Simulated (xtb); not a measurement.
Input for xtb:
```
$ xtb mol.xyz --gfn 2 --chrg 0 --uhf 0 --json

# file mol.xyz
2

Se    -0.00000000    -0.00000000    -1.08303360
Se     0.00000000     0.00000000     1.08303360
```

What does this run give for the total energy, dipole moment, HOMO-LUMO gap, partial charges in atom order?


```
Property                                   Result
-----------------------------  ------------------
total energy                           -6.3734 Eh
dipole moment                              0.00 D
HOMO-LUMO gap                             0.00 eV
partial charges in atom order  Se1 0.00, Se2 0.00
```

The ground state of Se2 is a triplet, while this run asks for no unpaired electrons (`--uhf 0`). The two highest electrons are spread evenly over a degenerate pair of π* orbitals, so the printed gap is zero; it is not an excitation energy of the molecule.
